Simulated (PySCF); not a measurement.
Geometry (Å), X unknown:
```
atom      x      y      z
  X1  -0.01  -0.01   0.00
  P2  -0.02   0.02   2.31
  H3   0.70   1.03   3.00
  H4   0.48  -1.10   3.02
  H5  -1.26   0.15   3.00
  P6   0.01  -0.03  -2.31
  H7   0.67  -1.09  -2.99
  H8   0.60   1.05  -3.01
  H9  -1.22  -0.08  -3.02
 C10   1.91   0.00   0.02
 O11   3.06   0.01   0.02
 C12  -0.95   1.66  -0.02
 O13  -1.51   2.67  -0.03
 C14  -0.96  -1.67   0.02
 O15  -1.52  -2.67   0.02
```

Total charge 0, multiplicity 1, PBE0-D3(BJ)/def2-SVP geometry.

GIAO shieldings of the other atoms, PBE0, x2c-TZVPall-2c with free s on X and pcSseg-1 elsewhere, two-component X2C with screened spin–orbit coupling, gas phase (PySCF).

```tsv
atoms	spin-free (ppm)	with spin–orbit (ppm)
P2/P6	441.5	496.1
O11/O13/O15	-96.1	-94.9
C10/C12/C14	-40.8	-29.6
H3/H4/H5/H7/H8/H9	26.86	27.19
```

The difference holds spin–orbit coupling and the nuclei's own spin-dependent field terms, which count from fluorine on.

What is X, and roughly what is its own shielding with spin–orbit coupling?

Results:

X is ruthenium (Ru); σ = 954 ppm at X1. The compound is Ru(PH3)2(CO)3 ([O+]#[C-]->[Ru](<-[PH3])(<-[PH3])(<-[C-]#[O+])<-[C-]#[O+], C3H6O3P2Ru).

Cost: of two timed runs behind this (inputs of 15 atoms), the shorter took 2.8 min of wall time and the longer 11 min, on one thread of Arm Neoverse V1. The hosts were shared with other jobs.
